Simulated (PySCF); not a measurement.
Species: [(Me)2Al]2NH, C₄H₁₃Al₂N.
Geometry (PBE0-D3(BJ)/def2-SVP, Å), atoms numbered from 1 in this order:
```
atom  x, y, z in Å
Al1   -0.800   -1.155    0.906
C2    -1.181   -2.152   -0.736
C3    -1.371   -1.813    2.665
N4     0.109    0.396    0.837
Al5    0.840    1.344   -0.506
C6     1.749    3.032   -0.096
C7     0.699    0.686   -2.347
H8    -2.194   -2.585   -0.707
H9    -1.095   -1.549   -1.652
H10   -0.485   -3.004   -0.840
H11   -2.052   -1.100    3.162
H12   -0.513   -1.947    3.345
H13   -1.898   -2.779    2.604
H14    0.248    0.826    1.752
H15    1.253    3.877   -0.606
H16    2.789    3.020   -0.468
H17    1.784    3.269    0.979
H18   -0.345    0.723   -2.704
H19    1.024   -0.363   -2.442
H20    1.301    1.288   -3.046
```

Theory: PySCF 2.14.0, density-fitted response routines, TDDFT B3LYP/def2-SVPD, vertical, gas phase, core orbitals frozen in the response.

Ground-to-excited transition dipoles (e·a0, same axes as the geometry; the sign carries no meaning), for the states with f of 0.002 or more among the lowest 7:

| state | E (eV) | μx | μy | μz |
| --- | --- | --- | --- | --- |
| S1 | 5.776 | 0.565 | -0.263 | 0.045 |
| S2 | 5.914 | 0.177 | 0.239 | -0.193 |
| S3 | 5.971 | -0.210 | -0.195 | 0.045 |
| S4 | 5.999 | -0.040 | -0.212 | -0.501 |
| S5 | 6.048 | 0.084 | 0.273 | 0.600 |
| S6 | 6.124 | 0.588 | 0.981 | -0.471 |
| S7 | 6.587 | 0.314 | 0.658 | -0.357 |

Question: What oscillator strength does each state have?

Answer: f = (2/3) ΔE |μ|² with ΔE in hartree (27.2114 eV).

```csv
state,|μ|² (au),|μ| (D),f
S1,0.390,1.59,0.055
S2,0.126,0.90,0.018
S3,0.084,0.74,0.012
S4,0.298,1.39,0.044
S5,0.442,1.69,0.066
S6,1.530,3.14,0.229
S7,0.659,2.06,0.106
```

Question: Which bond between heavy atoms lies closest to the direction of the S6 transition dipole?

Answer: Al1–N4, at 20° from it; next N4–Al5 at 26°.

Question: What angle do the transition dipoles of S2 and S4 make?

Answer: |cos θ| = |μa·μb| / (|μa| |μb|) = 0.20, so θ ≈ 78° (taken between 0 and 90°, since the signs are arbitrary).

Question: How is the summed strength of these states shared among x, y and z?

Answer: (2/3) Σ ΔE μα² gives 0.125 for x, 0.255 for y and 0.150 for z, 0.531 in all.

Question: What peak molar absorption coefficient would the strongest computed level give as a lone Gaussian band 0.5 eV wide at half height?

Answer: ε(max) = 2.175×10⁸ f / FWHM, with the width in cm⁻¹. S6: 2.175×10⁸ × 0.2295 / 4033 ≈ 12000 L mol⁻¹ cm⁻¹.

The run took 62 s (grids of density and orbitals included) on an AMD EPYC 7B13 with one thread, no GPU, shared host, and the process peaked at 1.0 GiB of memory.
